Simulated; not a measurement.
The protactinium ion Pa8+, configuration [Hg] 6p3. Calculated with a radial shooting solver on a logarithmic mesh with Libxc functionals: non-relativistic Kohn-Sham, PBE, spin-polarised, spherical densities, point nucleus; open shells are filled with parallel spins first (spin-orbit coupling, left out, can overturn this in heavy ions); relativity is left out, which matters for an element this heavy. Some entries of the table are withheld. Estimate them.

orbital,occ.,eigenvalue (eV),r(max) (bohr)
1s up,1,-98297.78,0.01103
1s down,1,-98297.63,0.01103
2s up,1,-17089.57,0.05972
2s down,1,-17089.50,0.05972
2p up,3,-16530.04,0.04623
2p down,3,-16529.91,0.04623
3s up,1,-4364.978,0.1616
3s down,1,-4364.890,0.1616
3p up,3,-4092.220,0.1514
3p down,3,-4092.110,0.1514
3d up,5,-3582.734,0.1181
3d down,5,-3582.628,0.1181
4s up,1,-1169.008,0.3529
4s down,1,-1168.845,0.3529
4p up,3,-1043.779,0.3497
4p down,3,-1043.603,0.3497
4d up,5,-810.5723,0.3374
4d down,5,-810.3889,0.3375
4f up,7,-488.3489,0.2874
4f down,7,-488.1646,0.2874
5s up,1,-332.9060,0.7285
5s down,1,-332.4696,0.7287
5p up,3,-284.6954,0.7514
5p down,3,-284.2292,0.7517
5d up,5,-200.4965,0.8088
5d down,5,-199.8529,0.8087
6s up,1,-124.3388,1.492
6s down,1,-121.0571,1.482
6p up,3,(1),1.592
6p down,0,(2),1.585
5f up,0,(3),(4)
5f down,0,(5),(6)
7s up,0,-63.6813,2.766
7s down,0,-62.0141,2.773

Answer. 
(1) 6p up eigenvalue (eV): -108.1608
(2) 6p down eigenvalue (eV): -104.8013
(3) 5f up eigenvalue (eV): -104.3939
(4) 5f up r(max) (bohr): 0.9837
(5) 5f down eigenvalue (eV): -102.8241
(6) 5f down r(max) (bohr): 0.9750

Time and hardware: the calculation behind this took 0.27 s on one thread (processor not recorded).
